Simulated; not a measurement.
Calculated with an electronic-structure code (gas phase, PBE0-D4/def2-TZVP geometries, no zero-point term in ΔE). CCSD(T)/CBS is the MP2 limit (def2-TZVPP, def2-QZVPP) plus CCSD(T) − MP2 in def2-TZVPP, frozen cores. Each species was taken in one conformer, which may not be the lowest.

Reaction (cleavage of the B–Al bond): `[BH2][Al]1[CH2][CH]1C` + `CCO` → `BOCC` + `C[CH]1[CH2][AlH]1`

```tsv
species	CCSD(T)/CBS(def2) energy (Eh)
`[BH2][Al]1[CH2][CH]1C`	-385.68153
`CCO`	-154.88256
`BOCC`	-180.31191
`C[CH]1[CH2][AlH]1`	-360.31268
```

(1) Work out ΔE.

Largest T1 diagnostic among the species: 0.020, so the coupled-cluster value is less sure than usual.

Answers

(1) ΔE = (-180.31191) + (-360.31268) − (-385.68153) − (-154.88256) = -0.06050 Eh = -1.65 eV.

In def2-TZVPP, CCSD(T) changes the Hartree–Fock value by +0.20 eV (the triples alone add +0.04 eV) and MP2 changes it by +0.09 eV. From PBE to PBE0 (25 % exact exchange), in def2-TZVPP and without D4, ΔE moves by −0.14 eV.

Wall times of runs on species here: CCSD(T)/def2-TZVPP single point (4 runs), 30 s to 7.1 min each. They ran on 2 to 4 threads of Arm Neoverse V1 or Arm Neoverse V2 (where recorded). Some shared hosts; development build.
